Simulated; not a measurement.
Relaxation path of GeH3(iBu) (intended: SMILES CC(C)[CH2][GeH3]) (torsions set: Ge1-C2-C3-C4 = 180 deg, C2-C3-C4-H12 = 0 deg). Level of theory: B3LYP (VWN5)/def2-TZVP, restricted.

```xyz
17

Ge     1.9256     1.3171    -0.3216
C      0.6095     0.2926     0.7370
C     -0.7245    -0.0230     0.0628
C     -1.6316    -0.8147     0.9991
C     -0.5078    -0.7850    -1.2397
H      3.2406     1.3161     0.3967
H      2.1871     0.7701    -1.6889
H      1.5382     2.7527    -0.4948
H      0.4264     0.8649     1.6517
H      1.0836    -0.6413     1.0517
H     -1.2227     0.9262    -0.1710
H     -1.1321    -0.9855     1.9500
H     -1.8830    -1.7806     0.5671
H     -2.5545    -0.2749     1.1865
H     -0.1355    -1.7888    -1.0247
H      0.2216    -0.2721    -1.8669
H     -1.4410    -0.8736    -1.7948
```
Charge 0, spin multiplicity 1.

Energy above the end point at the optimiser's evaluations (trial steps that it rejected included):

| evaluation | kcal/mol |
|---|---|
| 1 | 6.73 |
| 2 | 4.01 |
| 3 | 3.67 |
| 4 | 3.15 |
| 5 | 3.01 |
| 6 | 1.08 |
| 7 | 0.27 |
| 8 | 0.27 |
| 9 | 0.05 |
| 10 | 0.03 |
| 11 | 0.00 |
| 12 | 0.00 |
| 13 | 0.00 |
| 14 | 0.00 |
| 15 | 0.00 |
| 16 | 0.00 |
| 17 | 0.00 |

Distances along the way (Å):

| evaluation | Ge1–H8 | Ge1–H7 | Ge1–H6 |
|---|---|---|---|
| 1 | 1.50 | 1.50 | 1.50 |
| 4 | 1.55 | 1.54 | 1.55 |
| 7 | 1.54 | 1.54 | 1.54 |
| 10 | 1.54 | 1.54 | 1.54 |
| 13 | 1.54 | 1.54 | 1.54 |
| 17 | 1.54 | 1.54 | 1.54 |

Outcome: the intended bonds are there; minimum (C1).
